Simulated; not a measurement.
Results of a calculation; reference values are marked as such.
Cm XXXIII, configuration [Kr] 4d10 4f14 5s2 5p2.

Level of theory: scalar-relativistic Kohn-Sham, PBE, spin-unpolarised, spherical densities, finite nucleus; Fermi nuclear charge, rms radius 5.8153 fm (a radial shooting solver on a logarithmic mesh with Libxc functionals).

Energy parts (eV):
part                       energy
total                  -836394.39
kinetic                1003106.64
electron-nucleus      -2071302.60
Hartree                 244639.38
exchange-correlation    -12837.81

Orbitals (lengths in bohr, moments of r in powers of bohr):
1s: occ. 2; eigenvalue (eV) -129675.3; <r> 0.01280
2s: occ. 2; eigenvalue (eV) -25432.33; <r> 0.05370
2p: occ. 6; eigenvalue (eV) -20989.32; <r> 0.05063
3s: occ. 2; eigenvalue (eV) -7205.787; <r> 0.1385
3p: occ. 6; eigenvalue (eV) -5983.063; <r> 0.1436
3d: occ. 10; eigenvalue (eV) -4991.652; <r> 0.1308
4s: occ. 2; eigenvalue (eV) -2547.338; <r> 0.2966
4p: occ. 6; eigenvalue (eV) -2144.061; <r> 0.3200
4d: occ. 10; eigenvalue (eV) -1763.633; <r> 0.3288
4f: occ. 14; eigenvalue (eV) -1372.645; <r> 0.3164
5s: occ. 2; eigenvalue (eV) -1204.462; <r> 0.5691
5p: occ. 2; eigenvalue (eV) -1056.472; <r> 0.6184
5d: occ. 0; eigenvalue (eV) -904.9266; <r> 0.6627
6s: occ. 0; eigenvalue (eV) -711.0465; <r> 0.9401

The highest occupied level is 5p at -1056.5 eV. For comparison, the ionisation energy in NIST's Atomic Spectra Database is 1140 eV (theoretical). In exact Kohn-Sham theory the highest level is minus the ionisation energy, but local and semilocal functionals leave it too shallow, through self-interaction and a potential that decays too fast; potentials with the right tail come closer. Summed over all electrons, <r^2> = 5.742 bohr^2, which gives a Langevin (diamagnetic) susceptibility term of -4.55 x 10^-6 cm^3/mol.

Beside tabulated values, note that spin-unpolarised runs miss the spin-polarisation part of the exchange energy of open shells, and scalar-relativistic runs lack spin-orbit coupling.

The run behind this needed 0.13 s of wall time on one thread (processor not recorded).
